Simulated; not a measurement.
The neptunium ion Np+, configuration [Rn] 5f4 6d1 7s1 (the NIST ground configuration).

Method: Dirac Kohn-Sham, PBE, spin-unpolarised, spherical densities, point nucleus; open shells are shared between the two j in proportion to 2j + 1; computed with a radial shooting solver on a logarithmic mesh with Libxc functionals.

Energy parts (hartree):
total: -28879.1649
kinetic: 35663.6912
electron-nucleus: -74781.8972
Hartree: 10727.2694
exchange-correlation: -488.2283

Orbitals (lengths in bohr, moments of r in powers of bohr):
| orbital | occ. | eigenvalue (hartree) | <r^2> | small-component weight |
|---|---|---|---|---|
| 1s1/2 | 2 | -4371.157 | 0.0002534 | 1.31e-01 |
| 2s1/2 | 2 | -819.8783 | 0.003728 | 3.09e-02 |
| 2p1/2 | 2 | -790.6075 | 0.002565 | 3.10e-02 |
| 2p3/2 | 4 | -642.0609 | 0.003729 | 2.61e-02 |
| 3s1/2 | 2 | -207.8822 | 0.02413 | 1.06e-02 |
| 3p1/2 | 2 | -194.6309 | 0.02167 | 1.06e-02 |
| 3p3/2 | 4 | -160.3032 | 0.02778 | 9.13e-03 |
| 3d3/2 | 4 | -139.5140 | 0.02082 | 9.02e-03 |
| 3d5/2 | 6 | -132.5964 | 0.02244 | 8.66e-03 |
| 4s1/2 | 2 | -53.51167 | 0.1117 | 3.87e-03 |
| 4p1/2 | 2 | -47.53184 | 0.1113 | 3.77e-03 |
| 4p3/2 | 4 | -38.53331 | 0.1386 | 3.21e-03 |
| 4d3/2 | 4 | -29.06916 | 0.1377 | 3.00e-03 |
| 4d5/2 | 6 | -27.42098 | 0.1463 | 2.86e-03 |
| 4f5/2 | 6 | -14.97846 | 0.1392 | 2.52e-03 |
| 4f7/2 | 8 | -14.54492 | 0.1434 | 2.47e-03 |
| 5s1/2 | 2 | -12.14749 | 0.4772 | 1.26e-03 |
| 5p1/2 | 2 | -9.81093 | 0.5178 | 1.16e-03 |
| 5p3/2 | 4 | -7.65356 | 0.6450 | 9.66e-04 |
| 5d3/2 | 4 | -4.24376 | 0.8139 | 7.71e-04 |
| 5d5/2 | 6 | -3.92287 | 0.8685 | 7.29e-04 |
| 6s1/2 | 2 | -2.05233 | 2.314 | 3.07e-04 |
| 6p1/2 | 2 | -1.37411 | 2.909 | 2.44e-04 |
| 6p3/2 | 4 | -1.02138 | 3.845 | 1.85e-04 |
| 5f5/2 | 1.71429 | -0.39768 | 2.363 | 3.28e-04 |
| 5f7/2 | 2.28571 | -0.36205 | 2.533 | 3.12e-04 |
| 7s1/2 | 1 | -0.34719 | 15.38 | 4.55e-05 |
| 6d3/2 | 0.4 | -0.30396 | 9.375 | 7.60e-05 |
| 6d5/2 | 0.6 | -0.28126 | 10.39 | 6.81e-05 |
| 7p1/2 | 0 | -0.22494 | 23.29 | 2.93e-05 |
| 7p3/2 | 0 | -0.18929 | 29.78 | 2.33e-05 |

The highest occupied level is 6d5/2 at -7.653 eV. The density falls to 0.001 e/bohr^3 at r = 4.75 bohr.

Cost: the run behind this took 0.28 s on one thread (processor not recorded).
